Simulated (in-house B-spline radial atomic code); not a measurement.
The outermost shell (largest non-relativistic mean radius) with and without relativity; Dirac values are averaged over j. Computed with a B-spline radial code for spherical atoms: non-relativistic Hartree-Fock and Dirac-Hartree-Fock, averages of the configuration (point nuclei without relativity, finite nuclei with it).

```
ion           configuration  outermost shell  radius non-relativistic (bohr)  radius Dirac (bohr)  radius change (%)  level non-relativistic (eV)  level Dirac (eV)  spin-orbit splitting (eV)
 Li                [He] 2s1               2s                          3.8737               3.8733         -0.0087405                       -5.342           -5.3427                          -
 Ti            [Ar] 3d2 4s2               4s                          3.7662                3.741            -0.6681                       -6.038           -6.0857                          -
 Mo            [Kr] 4d5 5s1               5s                          4.0787               3.9149            -4.0159                       -5.454           -5.7701                          -
  I       [Kr] 4d10 5s2 5p5               5p                          2.5018               2.4782             -0.942                      -10.971           -10.959                      1.139
 Hf       [Xe] 4f14 5d2 6s2               6s                          4.0684               3.6939            -9.2054                       -5.725           -6.5223                          -
 Pb  [Xe] 4f14 5d10 6s2 6p2                ?                               ?                    ?                  ?                            ?                 ?                          ?
 Th            [Rn] 6d2 7s2                ?                               ?                    ?                  ?                            ?                 ?                          ?
 Pa        [Rn] 5f2 6d1 7s2               7s                          5.1054               4.4156            -13.512                       -4.489             -5.41                          -
 Cn      [Rn] 5f14 6d10 7s2                ?                               ?                    ?                  ?                            ?                 ?                          ?
 Mc  [Rn] 5f14 6d10 7s2 7p3               7p                          3.4238                3.241            -5.3389                       -7.304           -7.9545                     6.2674
```

Question: Fill in the row of Pb.

Answer: outermost shell: 6p; radius non-relativistic (bohr): 3.4569; radius Dirac (bohr): 3.3688; radius change (%): -2.5496; level non-relativistic (eV): -6.527; level Dirac (eV): -6.4848; spin-orbit splitting (eV): 1.502.

Question: Fill in the row of Th.

Answer: outermost shell: 7s; radius non-relativistic (bohr): 4.9838; radius Dirac (bohr): 4.3065; radius change (%): -13.59; level non-relativistic (eV): -4.647; level Dirac (eV): -5.6993.

Question: Fill in the row of Cn.

Answer: outermost shell: 7s; radius non-relativistic (bohr): 3.6437; radius Dirac (bohr): 2.4988; radius change (%): -31.421; level non-relativistic (eV): -6.481; level Dirac (eV): -12.276.

Time and hardware: 20 timed runs behind this took 0.02 to 2.9 s of wall time each (median 0.31 s), on one thread (processor not recorded).
